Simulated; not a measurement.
`[Cl][Zn][Cl]` + `[SiH3]C[SiH2]Cl` → `[SiH3][Zn][Cl]` + `ClC[SiH2]Cl` at 400 K and 1 bar (redistribution).

Program: an electronic-structure code. Geometries: PBE0-D4/def2-TZVP. ΔE: electronic, gas phase. CBS: MP2 limit from def2 TZ/QZ plus the TZ coupled-cluster correction, frozen cores. Scalar relativity is left out up to krypton. One conformer a species, not always the lowest.

```tsv
species	CCSD(T)/CBS energy (Eh)	H − E (kJ/mol)	S (J/(mol·K))
`[Cl][Zn][Cl]`	-2698.04832	26.3	293.8
`[SiH3]C[SiH2]Cl`	-1080.25737	219.7	394.5
`[SiH3][Zn][Cl]`	-2529.09474	93.3	338.6
`ClC[SiH2]Cl`	-1249.14529	151.5	358.8
```

H − E and S are ideal-gas, rigid-rotor, harmonic terms from PBE0-D4/def2-TZVP, for one conformer and one mirror image of each species. 1 Eh = 2625.50 kJ/mol, R = 8.31446 J/(mol·K).

Task: By hand: ΔE, ΔH, ΔS and ΔG.

Result: ΔE = (-2529.09474) + (-1249.14529) − (-2698.04832) − (-1080.25737) = 0.06566 Eh = 172.4 kJ/mol. Δ(H − E) = 93.3 + 151.5 − 26.3 − 219.7 = -1.2, so ΔH = 171.2 kJ/mol. ΔS = 338.6 + 358.8 − 293.8 − 394.5 = 9.1 J/(mol·K). ΔG = 171.2 − 400 × (9.1)/1000 = 167.6 kJ/mol.

Task: By hand: the equilibrium constant, and the temperature at which ΔG would vanish if ΔH and ΔS stayed fixed.

Result: log₁₀ K = −ΔG/(RT ln 10) = -21.9. ΔG = 0 at ΔH/ΔS = 18813 K, far beyond where these terms or the molecules hold.

The number of gas molecules stays the same, so ΔS is small and ΔH decides. A doubt of 5 kJ/mol in ΔE shifts log₁₀ K by 0.7 here. Other conformers and mirror images would add mixing entropy, several J/(mol·K) or more a flexible species. Modes under 60 cm⁻¹, often nearly free rotors, make the harmonic entropy too high. These are equilibria of isolated gas molecules and say nothing of rates. Largest T1 diagnostic: 0.014 (customary marks: 0.02 for closed shells, 0.045 for open ones).

Wall-clock times of runs on species here (3 to 11 atoms): PBE0-D4/def2-TZVP relaxation (4 runs), 3.9 to 47 s each; PBE0-D4/def2-TZVP vibrational analysis (4 runs), 5.5 s to 4 min each. They ran on 2 to 4 threads of Arm Neoverse V2 or Intel Xeon Platinum 8259CL (where recorded). Some hosts were shared with other jobs. The program was a development build.
